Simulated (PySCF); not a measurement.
**Electronic absorption of C4H4O2Si**

Species: C₄H₄O₂Si.
InChI=1S/C4H4O2Si/c1-2-7-4(6)3-5/h1,3H,7H2

The calculation used TDDFT B3LYP/def2-SVPD, vertical, gas phase, core orbitals frozen in the response (PySCF 2.14.0, density-fitted response routines). Isolated species at its GFN2-xTB geometry (one conformer only). Torsions of this conformer, `[CH:1]#[C:2][SiH2:3][C:4](=[O:5])[CH:6]=[O:7]`: C2–Si3–C4–O5 125°, Si3–C4–C6–O7 -73°.

```json
{"state": "S1", "E (eV)": "2.73", "E (hartree)": "0.1005", "f": "0.0019", "|μ| (D)": "0.43", "main configurations (H = HOMO, L = LUMO)": "H→L (97%)"}
{"state": "S2", "E (eV)": "3.63", "E (hartree)": "0.1336", "f": "0.0077", "|μ| (D)": "0.75", "main configurations (H = HOMO, L = LUMO)": "H→L+1 (89%)"}
{"state": "S3", "E (eV)": "4.80", "E (hartree)": "0.1765", "f": "0.0050", "|μ| (D)": "0.52", "main configurations (H = HOMO, L = LUMO)": "H-2→L (47%), H-3→L (34%)"}
{"state": "S4", "E (eV)": "5.10", "E (hartree)": "0.1875", "f": "0.0003", "|μ| (D)": "0.12", "main configurations (H = HOMO, L = LUMO)": "H-1→L (88%)"}
{"state": "S5", "E (eV)": "5.24", "E (hartree)": "0.1925", "f": "0.045", "|μ| (D)": "1.50", "main configurations (H = HOMO, L = LUMO)": "H→L+2 (85%)"}
{"state": "S6", "E (eV)": "5.37", "E (hartree)": "0.1975", "f": "0.015", "|μ| (D)": "0.87", "main configurations (H = HOMO, L = LUMO)": "H-3→L (56%), H-2→L (38%)"}
{"state": "S7", "E (eV)": "5.49", "E (hartree)": "0.2019", "f": "0.026", "|μ| (D)": "1.13", "main configurations (H = HOMO, L = LUMO)": "H→L+3 (84%)"}
{"state": "S8", "E (eV)": "5.70", "E (hartree)": "0.2093", "f": "0.0072", "|μ| (D)": "0.58", "main configurations (H = HOMO, L = LUMO)": "H-2→L+1 (55%), H-3→L+1 (32%)"}
```

Triplets, Tamm–Dancoff:

```json
{"state": "T1", "E (eV)": "2.17", "λ (nm)": "572.4", "main configurations (H = HOMO, L = LUMO)": "H→L (95%)"}
{"state": "T2", "E (eV)": "3.08", "λ (nm)": "402.3", "main configurations (H = HOMO, L = LUMO)": "H→L+1 (82%)"}
{"state": "T3", "E (eV)": "4.45", "λ (nm)": "278.8", "main configurations (H = HOMO, L = LUMO)": "H-3→L (38%), H-2→L (37%), H→L+1 (14%)"}
```

The lowest singlet comes at 453 nm (264 kJ/mol) in the visible; it is very weak; its leading configuration is HOMO→LUMO (97%). The most intense listed level is S5 at 5.24 eV (237 nm, f = 0.045), 2.50 eV above S1. Löwdin shares by element: HOMO oxygen 53%, carbon 24% or more (atoms not listed hold the other 22%); LUMO carbon 48% or more, oxygen 37%. Of the 8 states listed, 3 reach f = 0.01 and 1 stays under 0.0005. The oscillator strengths of these states sum to 0.109; summed over the whole spectrum of an exact calculation they would give the number of electrons, 58 (Thomas–Reiche–Kuhn). Weighted by f, the mean energy of these states is 5.17 eV. S1 lies in the visible range (380 to 750 nm), at 453 nm, f = 0.0019; light of that wavelength is blue, and its complementary colour is yellow; a Tamm–Dancoff triplet lies at 572 nm, without intensity as long as spin–orbit coupling is left out. Only the lowest 8 singlets were computed, as vertical energies without vibronic structure.

The TDDFT B3LYP/def2-SVPD run behind this (11 atoms in its input) needed 40 s of wall time on one thread of Arm Neoverse N1, with a peak memory of 0.72 GiB. The host was shared with other jobs, which can slow a run.
